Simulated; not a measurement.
All-electron atom: Lr101+ in [He] (the NIST ground configuration). All-electron calculation, scalar-relativistic Kohn-Sham, BLYP, spin-polarised, spherical densities, finite nucleus; Fermi nuclear charge, rms radius 5.95 fm (estimated from 0.836 A^(1/3) + 0.57 fm). Program: a radial shooting solver on a logarithmic mesh with Libxc functionals.

Normalised radial functions P(r) = r R(r), r in bohr:

```
   r/bohr * 1s (the largest magnitude, 8.16, reaches the edge; | marks zero)
0.0005648 |                   *
0.0007009 |                      *
0.0008769 |                         *
 0.001088 |                            *
 0.001351 |                                *
 0.001676 |                                    *
 0.002081 |                                        *
 0.002582 |                                            *
  0.00323 |                                               *
 0.004009 |                                                   *
 0.004976 |                                                     *
 0.006176 |                                                      *
 0.007665 |                                                     *
 0.009589 |                                                   *
   0.0119 |                                              *
  0.01477 |                                        *
  0.01833 |                                *
  0.02275 |                       *
  0.02846 |               *
  0.03533 |        *
  0.04384 |   *
```

1s: eigenvalue -170183 eV, 0 radial nodes, <r> = 0.0114 bohr, 90 % of the charge inside 0.0214 bohr.

Time and hardware: the calculation behind this took 0.04 s of wall time on one thread (processor not recorded).
